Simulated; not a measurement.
All-electron atom: Pa77+ in [Ne] 3s2 3p2.

All-electron calculation, non-relativistic Kohn-Sham, LDA (Slater exchange, Perdew-Wang correlation), spin-unpolarised, spherical densities, point nucleus; relativity is left out, which matters for an element this heavy. Program: a radial shooting solver on a logarithmic mesh with Libxc functionals.

Energy parts (hartree):
part                       energy
total                 -17260.7167
kinetic                17259.1710
electron-nucleus      -35630.5580
Hartree                 1275.0342
exchange-correlation    -164.3640

Orbitals (lengths in bohr, moments of r in powers of bohr):
orbital	occ.	eigenvalue (hartree)	<r^4>	<1/r>
1s	2	-3865.561	3.422e-07	90.43
2s	2	-870.2066	0.00005036	21.71
2p	6	-853.2095	0.00003097	21.71
3s	2	-365.4932	0.001216	9.278
3p	2	-359.0886	0.001010	9.238
3d	0	-349.4374	0.0005817	9.129
4s	0	-199.6562	0.01224	5.111

The highest occupied level is 3p at -9771.3 eV. The density falls to 0.001 e/bohr^3 at r = 0.47 bohr. The electron density at the nucleus is 5.431e+05 e/bohr^3. For comparison, the ionisation energy in NIST's Atomic Spectra Database is 11100 eV (theoretical). In exact Kohn-Sham theory the highest level is minus the ionisation energy, but local and semilocal functionals leave it too shallow, through self-interaction and a potential that decays too fast; potentials with the right tail come closer. Virial ratio -V/T = 2.00009.

Beside tabulated values, note that spin-unpolarised runs miss the spin-polarisation part of the exchange energy of open shells.

The run behind this took 0.05 s of wall time on one thread (processor not recorded).
